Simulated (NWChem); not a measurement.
System: GaH4OCl; SMILES of its parts O.[Cl][GaH2]

NWChem input:

```
start job
memory heap 200 mb stack 900 mb global 1100 mb
geometry units angstroms noautoz
  Ga     0.598960    -0.476943     0.049544
  H      1.084407    -1.012366    -1.341160
  H      1.269375    -0.638082     1.448098
  Cl    -0.696834     1.320940    -0.114828
  O     -1.209908    -1.607446     0.249906
  H     -1.823663    -0.850506     0.225173
  H     -1.414260    -2.137619    -0.531998
end
basis spherical
  * library def2-svp
end
dft
  xc b3lyp
  iterations 150
  vectors input atomic output neutral.movecs
end
task dft energy
charge 1
dft
  odft
  mult 2
  vectors input atomic output cation.movecs
end
task dft energy
```

Excerpt of the output:

```
             Northwest Computational Chemistry Package (NWChem) 7.3.0
             --------------------------------------------------------

 C1  symmetry detected

                             Geometry "geometry" -> ""
                             -------------------------

 Output coordinates in angstroms (scale by  1.889725989 to convert to a.u.)

  No.       Tag          Charge          X              Y              Z
 ---- ---------------- ---------- -------------- -------------- --------------
    1 Ga                  31.0000     0.53186471    -0.50538801     0.00507908
    2 H                    1.0000     0.89060447    -1.03791920    -1.42464485
    3 H                    1.0000     1.05558078    -0.99294794     1.39049676
    4 Cl                  17.0000    -0.13612440     1.61410734     0.00140201
    5 O                    8.0000    -1.54493123    -1.02842964     0.06450537
    6 H                    1.0000    -1.89297324    -0.11881690     0.10617682
    7 H                    1.0000    -1.86745341    -1.39567521    -0.76935742

 Effective nuclear repulsion energy (a.u.)     269.2284509085

                                 NWChem DFT Module
                                 -----------------

 Summary of "ao basis" -> "ao basis" (spherical)
 ------------------------------------------------------------------------------
       Tag                 Description            Shells   Functions and Types
 ---------------- ------------------------------  ------  ---------------------
 Ga                         def2-svp                12       32   5s4p3d
 H                          def2-svp                 3        5   2s1p
 Cl                         def2-svp                 8       18   4s3p1d
 O                          def2-svp                 6       14   3s2p1d

            General Information
            -------------------
          SCF calculation type: DFT
          Wavefunction type:  closed shell.
          No. of atoms     :     7
          No. of electrons :    60
           Alpha electrons :    30
            Beta electrons :    30
          Charge           :     0
          Spin multiplicity:     1
          Use of symmetry is: off; symmetry adaption is: off
          Maximum number of iterations: 150
          AO basis - number of functions:    84
                     number of shells:    38
          Convergence on energy requested:  1.00D-06
          Convergence on density requested:  1.00D-05
          Convergence on gradient requested:  5.00D-04

              XC Information
              --------------
                         B3LYP Method XC Potential
                     Hartree-Fock (Exact) Exchange  0.200
                        Slater Exchange Functional  0.800 local
                    Becke 1988 Exchange Functional  0.720 non-local
              Lee-Yang-Parr Correlation Functional  0.810
                  VWN I RPA Correlation Functional  0.190 local

             Grid Information
             ----------------
          Grid used for XC integration:  medium
          Radial quadrature: Mura-Knowles
          Angular quadrature: Lebedev.
          Tag              B.-S. Rad. Rad. Pts. Rad. Cut. Ang. Pts.
          ---              ---------- --------- --------- ---------
          Ga                  1.30      112           9.0       590
          H                   0.35       45          10.0       434
          Cl                  1.00       88          10.0       590
          O                   0.60       49           8.0       434
          Grid pruning is: on
          Number of quadrature shells:   429
          Spatial weights used:  Erf1

      Superposition of Atomic Density Guess
      -------------------------------------

 Sum of atomic energies:       -2458.98765016

      Non-variational initial energy
      ------------------------------

 Total energy =   -2459.579013
 1-e energy   =   -3961.280871
 2-e energy   =    1232.473407
 HOMO         =      -0.346198
 LUMO         =       0.039746

   convergence    iter        energy       DeltaE   RMS-Dens  Diis-err
 ---------------- ----- ----------------- --------- --------- ---------
 d= 0,ls=0.0,diis     1  -2462.3078813122 -2.73D+03  1.17D-02  4.22D-01
 d= 0,ls=0.0,diis     2  -2462.3276839326 -1.98D-02  5.57D-03  2.70D-01
 d= 0,ls=0.0,diis     3  -2462.3552517766 -2.76D-02  1.27D-03  3.07D-02
 d= 0,ls=0.0,diis     4  -2462.3580102550 -2.76D-03  4.56D-04  3.27D-03
 d= 0,ls=0.0,diis     5  -2462.3582775142 -2.67D-04  1.31D-04  1.43D-04
  Resetting Diis
 d= 0,ls=0.0,diis     6  -2462.3582935079 -1.60D-05  1.98D-05  4.63D-06
 d= 0,ls=0.0,diis     7  -2462.3582938514 -3.44D-07  1.33D-05  5.77D-07
 d= 0,ls=0.0,diis     8  -2462.3582938144  3.71D-08  7.20D-06  1.13D-06

         Total DFT energy =    -2462.358293814389
      One electron energy =    -3962.403562809725
           Coulomb energy =     1344.299240070434
    Exchange-Corr. energy =     -113.482421983639
 Nuclear repulsion energy =      269.228450908542

 Numeric. integr. density =       59.999976022143

                       DFT Final Molecular Orbital Analysis
                       ------------------------------------

 Vector   28  Occ=2.000000D+00  E=-3.204352D-01
              MO Center=  3.4D-01,  3.1D-01,  4.2D-01, r^2= 3.5D+00
   Bfn.  Coefficient  Atom+Function         Bfn.  Coefficient  Atom+Function
  ----- ------------  ---------------      ----- ------------  ---------------
    54      0.307151  4 Cl py                38      0.292858  3 H  s
    55      0.272346  4 Cl pz                51      0.234798  4 Cl py
    52      0.209208  4 Cl pz                14      0.198639  1 Ga pz
    39      0.148388  3 H  s                 48      0.137571  4 Cl py
    13     -0.132320  1 Ga py                17      0.130694  1 Ga pz

[...]
```

Level: B3LYP/def2-SVP, vertical spin-unrestricted ions. Geometry: optimised at PBE0/def2-SVP.
